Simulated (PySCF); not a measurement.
Cu2 (SMILES [Cu][Cu]), singlet, at a GFN2-xTB geometry (such geometries of metal compounds can be far from the true shape). Base run: DF-B3LYP/aug-cc-pVTZ in PySCF.

The PySCF input:
```python
from pyscf import gto, scf, dft
import numpy

mol = gto.M(
    atom='''
Cu   -0.00000000   -0.00000000   -1.11239335
Cu    0.00000000    0.00000000    1.11239335
''',
    basis='aug-cc-pvtz',
    verbose=4,
)
print('smallest overlap eigenvalue', numpy.linalg.eigvalsh(mol.intor('int1e_ovlp'))[0])

mf = dft.RKS(mol)
mf.xc = 'b3lyp'
mf = mf.density_fit(auxbasis='def2-universal-jkfit')
mf.kernel()
mf.analyze()
```

Variants of this job, named by their change (in the `scf.addons.remove_linear_dep_` rows, `lindep` was set to the same value as `threshold`):

```csv
change,ΔE vs base (µEh),basis functions,orbitals kept,dipole (D),SCF cycles,outcome
base,0.0,186,186,0.00,11,converged
remove_linear_dep_ threshold = 1e-3,-,186,-,-,50,not converged
remove_linear_dep_ threshold = 1e-5,0.0,186,186,0.00,11,converged
remove_linear_dep_ threshold = 1e-8,0.0,186,186,0.00,11,converged
remove_linear_dep_ threshold = 1e-2,-,186,-,-,50,not converged
remove_linear_dep_ threshold = 1e-4,12.2,186,185,0.00,26,converged
remove_linear_dep_ threshold = 1e-6,0.0,186,186,0.00,11,converged
cart = on,-7138,238,238,0.00,10,converged
```
